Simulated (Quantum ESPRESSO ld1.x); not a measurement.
Input file for ld1.x (Quantum ESPRESSO 7.5):

```
 &input
    atom='Am',
    iswitch=1,
    rel=1,
    lsd=1,
    dft='PW',
    config='[Rn] 5f3 6d2 7s2 7p2',
    prefix='ld1',
    max_out_wfc=37,
    file_charge='ld1.rho',
 /
```

Output:

```
     Program LD1 v.7.5 starts

     --------------------------- All-electron run ----------------------------

     scalar relativistic calculation

     atomic number is 95.00
     dft =PW   lsd =1 sic =0 latt =0  beta=0.20 tr2=1.0E-14
     Exchange-correlation= PW
                           (   1   4   0   0   0   0   0)
     mesh =2145 r(mesh) =  99.29777 a.u. xmin = -8.00 dx = 0.00800
     1 Ry =  13.60569312 eV, c = 137.03599908

     n l     nl                  e(Ry)          e(Ha)          e(eV)
     1 0     1S 1( 1.00)     -9231.0167     -4615.5083   -125594.3803
     2 0     2S 1( 1.00)     -1749.0146      -874.5073    -23796.5556
     2 1     2P 1( 3.00)     -1435.4551      -717.7275    -19530.3613
     3 0     3S 1( 1.00)      -447.6361      -223.8181     -6090.4000
     3 1     3P 1( 3.00)      -361.3552      -180.6776     -4916.4875
     4 0     4S 1( 1.00)      -117.5789       -58.7895     -1599.7430
     4 1     4P 1( 3.00)       -89.4461       -44.7230     -1216.9759
     3 2     3D 1( 5.00)      -290.4734      -145.2367     -3952.0917
     5 0     5S 1( 1.00)       -28.0023       -14.0012      -380.9909
     5 1     5P 1( 3.00)       -19.1080        -9.5540      -259.9775
     4 2     4D 1( 5.00)       -62.5364       -31.2682      -850.8505
     6 0     6S 1( 1.00)        -5.1751        -2.5875       -70.4107
     5 2     5D 1( 5.00)       -10.0998        -5.0499      -137.4142
     4 3     4F 1( 7.00)       -34.4741       -17.2371      -469.0444
     6 1     6P 1( 3.00)        -2.8377        -1.4189       -38.6095
     5 3     5F 1( 3.00)        -1.7808        -0.8904       -24.2296
     6 2     6D 1( 2.00)        -0.7057        -0.3529        -9.6018
     7 0     7S 1( 1.00)        -0.6582        -0.3291        -8.9549
     7 1     7P 1( 2.00)        -0.2491        -0.1246        -3.3898
     1 0     1S 2( 1.00)     -9231.0159     -4615.5080   -125594.3697
     2 0     2S 2( 1.00)     -1749.0088      -874.5044    -23796.4776
     2 1     2P 2( 3.00)     -1435.4497      -717.7249    -19530.2885
     3 0     3S 2( 1.00)      -447.6049      -223.8024     -6089.9747
     3 1     3P 2( 3.00)      -361.3227      -180.6613     -4916.0456
     4 0     4S 2( 1.00)      -117.5534       -58.7767     -1599.3959
     4 1     4P 2( 3.00)       -89.4220       -44.7110     -1216.6488
     3 2     3D 2( 5.00)      -290.4458      -145.2229     -3951.7168
     5 0     5S 2( 1.00)       -27.8951       -13.9476      -379.5322
     5 1     5P 2( 3.00)       -18.9771        -9.4886      -258.1967
     4 2     4D 2( 5.00)       -62.5098       -31.2549      -850.4886
     6 0     6S 2( 1.00)        -5.0083        -2.5042       -68.1414
     5 2     5D 2( 5.00)        -9.9479        -4.9739      -135.3480
     4 3     4F 2( 7.00)       -34.4387       -17.2194      -468.5629
     6 1     6P 2( 3.00)        -2.6824        -1.3412       -36.4962
     5 3     5F 2( 0.00)        -1.6132        -0.8066       -21.9484
     6 2     6D 2( 0.00)        -0.5745        -0.2872        -7.8163
     7 0     7S 2( 1.00)        -0.5498        -0.2749        -7.4806
     7 1     7P 2( 0.00)        -0.1712        -0.0856        -2.3297

     final scf error:  7.6E-15 reached in  25 iterations

     Etot =  -60748.517887 Ry,  -30374.258943 Ha, -826525.692044 eV
     Total magnetization:    7.00 Bohr mag.

     Ekin =   72582.755782 Ry,   36291.377891 Ha,  987538.701185 eV
     Encl = -154703.349321 Ry,  -77351.674660 Ha,-2104846.295955 eV
     Eh   =   22340.883041 Ry,   11170.441520 Ha,  303963.198752 eV
     Exc  =    -968.807389 Ry,    -484.403694 Ha,  -13181.296027 eV

     normalization and overlap integrals

     s(1S/1S) =  1.000000  <r> =   0.0130  <r2> =    0.0002  r(max) =   0.0076
     s(1S/2S) = -0.058805
     s(1S/3S) = -0.025634
     s(1S/4S) = -0.013092
     s(1S/5S) = -0.006698
     s(1S/6S) = -0.003165
     s(1S/7S) = -0.001228
     s(2S/2S) =  1.000000  <r> =   0.0545  <r2> =    0.0035  r(max) =   0.0459
     s(2S/3S) = -0.016999
     s(2S/4S) = -0.008248
     s(2S/5S) = -0.004168
     s(2S/6S) = -0.001963
     s(2S/7S) = -0.000762
     s(2P/2P) =  1.000000  <r> =   0.0513  <r2> =    0.0032  r(max) =   0.0397
     s(2P/3P) = -0.012663
     s(2P/4P) = -0.005866
     s(2P/5P) = -0.002849
     s(2P/6P) = -0.001235
     s(2P/7P) = -0.000403
     s(3S/3S) =  1.000000  <r> =   0.1409  <r2> =    0.0227  r(max) =   0.1298
     s(3S/4S) = -0.006151
     s(3S/5S) = -0.002982
     s(3S/6S) = -0.001392
     s(3S/7S) = -0.000539
     s(3P/3P) =  1.000000  <r> =   0.1459  <r2> =    0.0247  r(max) =   0.1340
     s(3P/4P) = -0.005009
     s(3P/5P) = -0.002334
     s(3P/6P) = -0.001003
     s(3P/7P) = -0.000327
     s(4S/4S) =  1.000000  <r> =   0.3040  <r2> =    0.1042  r(max) =   0.2888
     s(4S/5S) = -0.002200
     s(4S/6S) = -0.000998
     s(4S/7S) = -0.000384
     s(4P/4P) =  1.000000  <r> =   0.3290  <r2> =    0.1229  r(max) =   0.3104
     s(4P/5P) = -0.001763
     s(4P/6P) = -0.000738
     s(4P/7P) = -0.000240
     s(3D/3D) =  1.000000  <r> =   0.1329  <r2> =    0.0206  r(max) =   0.1097
     s(3D/4D) = -0.003683
     s(3D/5D) = -0.001538
     s(3D/6D) = -0.000511
     s(5S/5S) =  1.000000  <r> =   0.6244  <r2> =    0.4356  r(max) =   0.5934
     s(5S/6S) = -0.000674
     s(5S/7S) = -0.000255
     s(5P/5P) =  1.000000  <r> =   0.7036  <r2> =    0.5552  r(max) =   0.6637
     s(5P/6P) = -0.000491
     s(5P/7P) = -0.000157
     s(4D/4D) =  1.000000  <r> =   0.3407  <r2> =    0.1335  r(max) =   0.3129
     s(4D/5D) = -0.001301
     s(4D/6D) = -0.000423
     s(6S/6S) =  1.000000  <r> =   1.3223  <r2> =    1.9479  r(max) =   1.2289
     s(6S/7S) = -0.000150
     s(5D/5D) =  1.000000  <r> =   0.8140  <r2> =    0.7507  r(max) =   0.7424
     s(5D/6D) = -0.000273
     s(4F/4F) =  1.000000  <r> =   0.3338  <r2> =    0.1300  r(max) =   0.2709
     s(4F/5F) = -0.000717
     s(6P/6P) =  1.000000  <r> =   1.5975  <r2> =    2.8575  r(max) =   1.4537
     s(6P/7P) = -0.000086
     s(5F/5F) =  1.000000  <r> =   1.1296  <r2> =    1.5074  r(max) =   0.9214
     s(6D/6D) =  1.000000  <r> =   2.3154  <r2> =    6.1555  r(max) =   1.9389
     s(7S/7S) =  1.000000  <r> =   3.1975  <r2> =   11.4557  r(max) =   2.8466
     s(7P/7P) =  1.000000  <r> =   4.4135  <r2> =   22.0235  r(max) =   3.7967
     s(1S/1S) =  1.000000  <r> =   0.0130  <r2> =    0.0002  r(max) =   0.0076
     s(1S/2S) = -0.058805
     s(1S/3S) = -0.025635
     s(1S/4S) = -0.013091
     s(1S/5S) = -0.006710
     s(1S/6S) = -0.003158
     s(1S/7S) = -0.001195
     s(2S/2S) =  1.000000  <r> =   0.0545  <r2> =    0.0035  r(max) =   0.0459
     s(2S/3S) = -0.017000
     s(2S/4S) = -0.008247
     s(2S/5S) = -0.004176
     s(2S/6S) = -0.001959
     s(2S/7S) = -0.000741
     s(2P/2P) =  1.000000  <r> =   0.0513  <r2> =    0.0032  r(max) =   0.0397
     s(2P/3P) = -0.012663
     s(2P/4P) = -0.005866
     s(2P/5P) = -0.002856
     s(2P/6P) = -0.001229
     s(2P/7P) = -0.000368
     s(3S/3S) =  1.000000  <r> =   0.1409  <r2> =    0.0227  r(max) =   0.1298
     s(3S/4S) = -0.006151
     s(3S/5S) = -0.002988
     s(3S/6S) = -0.001389
     s(3S/7S) = -0.000524
     s(3P/3P) =  1.000000  <r> =   0.1459  <r2> =    0.0247  r(max) =   0.1340
     s(3P/4P) = -0.005009
     s(3P/5P) = -0.002339
     s(3P/6P) = -0.000998
     s(3P/7P) = -0.000298
     s(4S/4S) =  1.000000  <r> =   0.3040  <r2> =    0.1042  r(max) =   0.2888
     s(4S/5S) = -0.002203
     s(4S/6S) = -0.000995
     s(4S/7S) = -0.000374
     s(4P/4P) =  1.000000  <r> =   0.3290  <r2> =    0.1229  r(max) =   0.3104
     s(4P/5P) = -0.001767
     s(4P/6P) = -0.000734
     s(4P/7P) = -0.000219
     s(3D/3D) =  1.000000  <r> =   0.1329  <r2> =    0.0206  r(max) =   0.1097
     s(3D/4D) = -0.003683
     s(3D/5D) = -0.001542
     s(3D/6D) = -0.000501
     s(5S/5S) =  1.000000  <r> =   0.6237  <r2> =    0.4346  r(max) =   0.5934
     s(5S/6S) = -0.000674
     s(5S/7S) = -0.000249
     s(5P/5P) =  1.000000  <r> =   0.7026  <r2> =    0.5536  r(max) =   0.6637
     s(5P/6P) = -0.000489
     s(5P/7P) = -0.000144
     s(4D/4D) =  1.000000  <r> =   0.3407  <r2> =    0.1334  r(max) =   0.3129
     s(4D/5D) = -0.001305
     s(4D/6D) = -0.000415
     s(6S/6S) =  1.000000  <r> =   1.3240  <r2> =    1.9530  r(max) =   1.2289
     s(6S/7S) = -0.000146
     s(5D/5D) =  1.000000  <r> =   0.8126  <r2> =    0.7483  r(max) =   0.7424
     s(5D/6D) = -0.000269
     s(4F/4F) =  1.000000  <r> =   0.3337  <r2> =    0.1299  r(max) =   0.2709
     s(4F/5F) = -0.000717
     s(6P/6P) =  1.000000  <r> =   1.6023  <r2> =    2.8757  r(max) =   1.4537
     s(6P/7P) = -0.000078
     s(5F/5F) =  1.000000  <r> =   1.1310  <r2> =    1.5138  r(max) =   0.9140
     s(6D/6D) =  1.000000  <r> =   2.3543  <r2> =    6.3937  r(max) =   1.9545
     s(7S/7S) =  1.000000  <r> =   3.2717  <r2> =   12.0409  r(max) =   2.8695
     s(7P/7P) =  1.000000  <r> =   4.7451  <r2> =   25.7489  r(max) =   3.9516

     ------------------------ End of All-electron run ------------------------
```

Run on one thread of a shared host, so times are rough (Intel(R) Xeon(R) Processor @ 2.60GHz): 0.94 s of CPU time, 1.9 s wall, 25 iterations on 2145 mesh points.
